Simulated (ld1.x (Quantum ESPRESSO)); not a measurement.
## LDA (PZ) ultrasoft dataset for neodymium (Nd), scalar-relativistic all-electron reference.

The input file (ld1.x (Quantum ESPRESSO) 7.5):

```
&input
   title='Nd', zed=60., rel=1, dft='PZ', iswitch=3,
   config='[Xe] 4f3 5d1 5f-2 6s1.75 6p0.25',
   nld=4, rlderiv=4.30, eminld=-5.0, emaxld=5.0, deld=0.02
 /
 &inputp
   pseudotype=3, tm=.true., lloc=3,
   nlcc=.true., new_core_ps=.true., rcore=2.15,
   which_augfun='PSQ', rmatch_augfun=2.10,
   file_pseudopw='Nd.UPF', file_wfcaegen='ae.wfc', file_wfcncgen='nc.wfc', file_beta='beta', file_chi='chi', file_wfcusgen='us.wfc'
 /
7
5S  1  0   2.00   0.00  1.85  2.50  0.0
6S  2  0   1.75   0.00  1.85  2.50  0.0
5P  2  1   6.00   0.00  2.40  2.60  0.0
6P  3  1   0.25   0.00  2.40  2.60  0.0
5D  3  2   1.00   0.00  3.35  3.70  0.0
5D  3  2   0.00   0.15  3.35  3.70  0.0
5F  4  3  -2.00  -0.05  3.95  3.95  0.0
 &test
   configts(1)='5s2 5p6 5d1 6s1.75 6p0.25'
 /
```

Command:

```bash
ld1.x < Nd.in > Nd.out
```

Output (shortened: banner, matrices, multipoles, cross overlaps and the repeated all-electron block are left out):

```
[... start of the log left out ...]
     s(3D/3D) =  1.000000  <r> =   0.2419  <r2> =    0.0689  r(max) =   0.1956
     s(5S/5S) =  1.000000  <r> =   1.4460  <r2> =    2.3515  r(max) =   1.3076
     s(5P/5P) =  1.000000  <r> =   1.6840  <r2> =    3.2198  r(max) =   1.4632
     s(4D/4D) =  1.000000  <r> =   0.7036  <r2> =    0.5742  r(max) =   0.6176
     s(4F/4F) =  1.000000  <r> =   0.9978  <r2> =    1.3142  r(max) =   0.6493
     s(5D/5D) =  1.000000  <r> =   2.8555  <r2> =    9.8960  r(max) =   2.1026
     s(6S/6S) =  1.000000  <r> =   4.1505  <r2> =   19.5356  r(max) =   3.5543
     s(6P/6P) =  1.000000  <r> =   5.6967  <r2> =   37.2113  r(max) =   4.7382

     ------------------------ End of All-electron run ------------------------

     --------------------- Generating US pseudopotential ---------------------

      Generating local pot.: lloc=3, matching radius rcloc =   3.9500

      Computing core charge for nlcc:

       r > 2.16 : true rho core
      Core charge pseudized with two Bessel functions
      Integrated core pseudo-charge :   1.49
      Wfc-us  5S rcutus= 2.474  Estimated cut-off energy=     9.19 Ry
      Wfc-us  6S rcutus= 2.474  Estimated cut-off energy=    18.67 Ry
      Wfc-us  5P rcutus= 2.600  Estimated cut-off energy=    12.60 Ry
      Wfc-us  6P rcutus= 2.600  Estimated cut-off energy=    23.18 Ry
      Wfc-us  5D rcutus= 3.690  Estimated cut-off energy=     8.57 Ry
      Wfc-us  5D rcutus= 3.690  Estimated cut-off energy=    13.50 Ry

     Q pseudized with Bessel functions
     Expected ecutrho=     101.6965 due to l1=  1   l2=  2

 %%%%%%%%%%%%%%%%%%%%%%%%%%%%%%%%%%%%%%%%%%%%%%%%%%%%%%%%%%%%%%%%%%%%%%%%%%%%%%
     Error in routine chargeps (1):
     negative rho
 %%%%%%%%%%%%%%%%%%%%%%%%%%%%%%%%%%%%%%%%%%%%%%%%%%%%%%%%%%%%%%%%%%%%%%%%%%%%%%

     stopping ...
```

The run stopped because the spherical valence density built from the smooth waves and the augmentation charge turned negative at some radius.

The run took about 0.16 s on one core of a shared server CPU.
